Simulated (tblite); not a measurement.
C6H13ClOSi.
Geometry (GFN2-xTB, Å), atoms numbered from 1 in this order:
```xyz
22
C6H13ClOSi angstrom
C      2.466    0.195   -0.517
C      0.940    0.068   -0.480
C      0.341    1.413   -0.050
C     -1.141    1.597   -0.369
O     -1.970    1.000    0.594
Si    -2.268   -0.554    0.894
C     -0.841   -1.674    0.264
Cl    -1.141   -2.069   -1.467
C      0.567   -1.114    0.427
H      2.768    0.994   -1.190
H      2.920   -0.730   -0.865
H      2.853    0.416    0.476
H      0.595   -0.155   -1.495
H      0.480    1.556    1.024
H      0.885    2.206   -0.568
H     -1.390    2.664   -0.358
H     -1.365    1.197   -1.363
H     -2.311   -0.606    2.351
H     -3.486   -0.999    0.223
H     -0.880   -2.643    0.766
H      1.282   -1.918    0.227
H      0.684   -0.823    1.475
```

Computed with GFN2-xTB (tblite): harmonic, unscaled wavenumbers at the GFN2-xTB geometry, gas phase. Against measured fundamentals such values can be off by several per cent, at times by over 20. Modes of hydrogen on silicon can be 10 to 20 % off. One conformer, not necessarily the lowest. The optimisation stopped once no atom felt more than 0.01 eV/Å.

Lowest wavenumbers of the output (negative numbers stand for imaginary wavenumbers):
```
mode    cm-1
  1     -23.4
  2      71.4
  3     131.8
  4     172.3
  5     212.8
  6     219.8
  7     263.0
  8     285.9
  9     336.4
 10     350.6
 11     418.9
 12     488.8
 13     513.5
 14     562.8
 15     603.6
```

Question: Is this structure a minimum?

Answer: Not by this Hessian. 1 mode is imaginary beyond 20i (23i cm⁻¹), so at this level the point lies at or near a first-order saddle. The curvature is small, so loose convergence or finite differences may be the whole cause.

Question: Which atoms move in the imaginary mode?

Answer: 23i: O5 (silyl ether oxygen) 22 %, Cl8 (alkyl chlorine) 20 %, Si6 (oxygen-bound silicon) 16 %, C4 (sp3 carbon bound to oxygen) 11 %. These are shares of the mass-weighted motion.

Question: What is the remedy?

Answer: Step along that mode in both directions, optimise again with tighter thresholds and repeat the frequencies. The zero-point energy of this point (112.2 kcal/mol) counts the 59 real modes alone, and thermal corrections from it aren't those of a minimum.

The run took 1.9 s of wall time on one thread of an Arm Neoverse N1, no GPU, shared host with 64 logical CPUs at a one-minute load of 60. The figure is for the frequency step alone.
